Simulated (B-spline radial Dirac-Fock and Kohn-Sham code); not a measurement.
## Form factor and incoherent scattering function of Ho²⁺

System: the Ho²⁺ ion in the configuration 1s2 2s2 2p6 3s2 3p6 3d10 4s2 4p6 4d10 4f11 5s2 5p6.

Input of the calculation (task.json; shells as n, l, electrons):

```json
{"items": [{
  "Z": 67,
  "q": 2,
  "cfg": [[1, 0, 2], [2, 0, 2], [2, 1, 6], [3, 0, 2], [3, 1, 6], [3, 2, 10], [4, 0, 2], [4, 1, 6], [4, 2, 10], [4, 3, 11], [5, 0, 2], [5, 1, 6]],
  "A": 165,
  "rrms": 5.2022,
  "do": ["scatter"],
  "s": [0.0, 0.08, 0.1, 0.12, 0.15, 0.19, 0.23, 0.29, 0.36, 0.45, 0.55, 0.69, 0.85, 1.06, 1.31, 1.62, 2.01, 2.5, 3.1, 3.84, 4.76, 5.91, 7.32],
  "pz": [0, 0.1, 0.2, 0.3, 0.4, 0.5, 0.6, 0.8, 1.0, 1.2, 1.4, 1.6, 1.8, 2.0, 2.5, 3.0, 4.0, 5.0, 7.0, 10.0, 15.0, 20.0, 30.0, 40.0, 60.0, 100.0],
  "hv_scatter": [2000, 8047.8, 20000, 30000, 100000, 200000, 500000, 1000000]
}]}
```

Run with: `python xray_run.py task.json out`

Level of theory: relativistic Hartree-Fock (Dirac-Fock) wave functions, averaged over the configuration; a radial atomic solver. f₀ is the Fourier transform of the spherical electron density, S the Waller-Hartree incoherent function, and s = sin θ/λ. The electron scattering factor follows from the Mott-Bethe formula f_e = 0.023934 Å⁻¹·(Z − f₀)/s².

```
s (Å⁻¹)      f₀       S  f_e (Å)
      0  65.000   0.000        –
   0.08  63.317   1.825   13.775
    0.1  62.426   2.719   10.948
   0.12  61.387   3.704    9.330
   0.15  59.606   5.270    7.865
   0.19  56.951   7.376    6.663
   0.23  54.143   9.397    5.817
   0.29  49.955  12.223    4.851
   0.36  45.435  15.240    3.983
   0.45  40.406  18.678    3.143
   0.55  35.733  21.948    2.474
   0.69  30.376  25.873    1.841
   0.85  25.554  29.790    1.373
   1.06  21.020  34.280    0.979
   1.31  17.628  38.868    0.689
   1.62  14.976  43.378    0.474
   2.01  12.319  47.380    0.324
    2.5   9.370  50.829    0.221
    3.1   6.846  53.843    0.150
   3.84   5.288  56.510    0.100
   4.76   4.340  58.821    0.066
   5.91   3.394  60.730    0.044
   7.32   2.423  62.133    0.029
```

f₀ starts at the number of electrons, 65, and has fallen to half at s ≈ 0.63 Å⁻¹. The sum of ⟨r²⟩ over the electrons is 37.12 bohr². For an ion f_e diverges as s goes to zero, because of the net charge.
